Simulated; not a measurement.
Problem. All-electron atom: Ds in [Rn] 5f14 6d9 7s1 (a chosen configuration; the ground configuration is not known). All-electron calculation, Dirac Kohn-Sham, LDA (Slater exchange, Perdew-Wang correlation), spin-unpolarised, spherical densities, point nucleus; open shells fill j = l - 1/2 first. Program: a radial shooting solver on a logarithmic mesh with Libxc functionals. Some entries of the table are withheld. Estimate them.

orbital  occ.  eigenvalue (eV)  r(max) (bohr)
1s1/2       2        -183353.6       0.005471
2s1/2       2              (1)        0.03566
2p1/2       2        -35748.06        0.02364
2p3/2       4        -25925.69        0.03535
3s1/2       2        -9827.463         0.1026
3p1/2       2        -9305.492        0.09377
3p3/2       4        -6939.445         0.1165
3d3/2       4              (2)        0.08817
3d5/2       6              (3)        0.09377
4s1/2       2        -2769.202         0.2274
4p1/2       2        -2525.317         0.2223
4p3/2       4        -1856.162         0.2643
4d3/2       4        -1498.375         0.2502
4d5/2       6        -1388.859         0.2611
4f5/2       6        -918.2915         0.2138
4f7/2       8        -886.3196         0.2184
5s1/2       2        -699.8002         0.4542
5p1/2       2        -594.0043         0.4601
5p3/2       4        -404.5981         0.5398
5d3/2       4        -256.8776         0.5598
5d5/2       6        -229.9802         0.5827
6s1/2       2        -118.6085         0.9105
6p1/2       2         -82.3090         0.9629
5f5/2       6         -57.7531         0.6353
5f7/2       8         -52.3903         0.6484
6p3/2       4         -45.3973          1.165
7s1/2       1          -8.3803          2.217
6d3/2       4          -7.4348          1.444
6d5/2       5          -5.0212          1.546
7p1/2       0          -2.5168          2.787
7p3/2       0          -0.7157          3.944

Solution. 
(1) 2s1/2 eigenvalue (eV): -36925.32
(2) 3d3/2 eigenvalue (eV): -6198.664
(3) 3d5/2 eigenvalue (eV): -5787.164

Timing: the calculation behind this took 0.35 s of wall time on one thread (processor not recorded).
